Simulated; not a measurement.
Calculated with an electronic-structure code (gas phase, PBE0-D4/def2-TZVP geometries, no zero-point term in ΔE). CCSD(T)/CBS adds triple-zeta CCSD(T) − MP2 to the extrapolated MP2 energy (def2 sets, frozen cores). DFT in def2-TZVPP. HSE06 is defined as in plane-wave codes. For Na outer-core shells are correlated without core-valence functions, which leaves a few kJ/mol of doubt a bond. Each species was taken in one conformer, which may not be the lowest.

Consider the redistribution: `C#[C][Na]` + `CS[SiH2]S` → `C[S][Na]` + `C#C[SiH2]S`.

`C#[C][Na]`:

```xyz
4

C    -0.648    0.496    0.374
C     0.235   -0.179   -0.135
Na    1.832   -1.403   -1.057
H    -1.419    1.086    0.818
```

`CS[SiH2]S`:

Cartesian coordinates in Å:
```
C -0.791 -0.943 -1.205
S 0.134 0.615 -1.309
Si 0.229 1.123 0.745
S 1.175 -0.364 1.955
H -0.294 -1.641 -0.532
H -0.812 -1.365 -2.209
H -1.813 -0.766 -0.870
H -1.118 1.238 1.358
H 0.950 2.418 0.780
H 2.340 -0.316 1.287
```

`C[S][Na]`:

Z-matrix (Å, degrees):
```
C
S 1 1.822
H 1 1.092 2 112.2
H 1 1.092 2 108.5 3 118.7
H 1 1.092 2 112.2 3 -122.6
Na 2 2.478 1 107.5 3 61.9
```

`C#C[SiH2]S`:

```xyz
8

C     0.178   -1.278    1.975
C     0.245   -0.635    0.958
Si    0.338    0.336   -0.577
S    -1.677    0.842   -1.066
H     0.119   -1.847    2.875
H     0.966   -0.482   -1.643
H     1.161    1.548   -0.347
H    -1.330    1.517   -2.176
```

```
     species  HSE06 energy (Eh)
 `C#[C][Na]`         -238.84095
 `CS[SiH2]S`        -1127.22359
  `C[S][Na]`         -600.13817
`C#C[SiH2]S`         -765.93697
```

(1) Work out ΔE.

Largest T1 diagnostic among the species: 0.013.

Results:

(1) ΔE = (-600.13817) + (-765.93697) − (-238.84095) − (-1127.22359) = -0.01060 Eh = -27.8 kJ/mol. CCSD(T)/CBS gives -26.1 kJ/mol.

In def2-TZVPP, CCSD(T) changes the Hartree–Fock value by +17.4 kJ/mol (the triples alone add +3.5 kJ/mol) and MP2 changes it by +14.5 kJ/mol. The D4 term adds +5.9 kJ/mol with B3LYP and +3.3 kJ/mol with PBE0; it sums over pairs of atoms, weighted by their polarisabilities, and B3LYP, whose exchange is more repulsive, gets the larger term. Leaving LDA and LC-ωPBE aside and taking each functional with its dispersion term where it has one, the values, not all of them listed here, spread over 8.7 kJ/mol, from B2PLYP to ωB97M-V. LDA lies +4.6 kJ/mol from PBE without D4.

B3LYP here is the variant with VWN-RPA as its local correlation; programs differ in this.

Wall times of runs on species here (4 to 10 atoms): PBE0-D4/def2-TZVPP single point (4 runs), 0.9 to 4.4 s each; LC-wPBE/def2-TZVPP single point (2 runs), 3 to 3.5 s each; B97M-V/def2-TZVPP single point (4 runs), 2.9 to 12 s each; PBE0-D4/def2-TZVP relaxation (4 runs), 6 to 43 s each; CCSD(T)/def2-TZVPP single point (4 runs), 3.4 s to 4.8 min each; PBE0-D4/def2-TZVP vibrational analysis (4 runs), 30 s to 2.7 min each. They ran on 2 threads of AMD EPYC 7B13 or Arm Neoverse V1 (where recorded). Some hosts were shared, and the program was a development build.
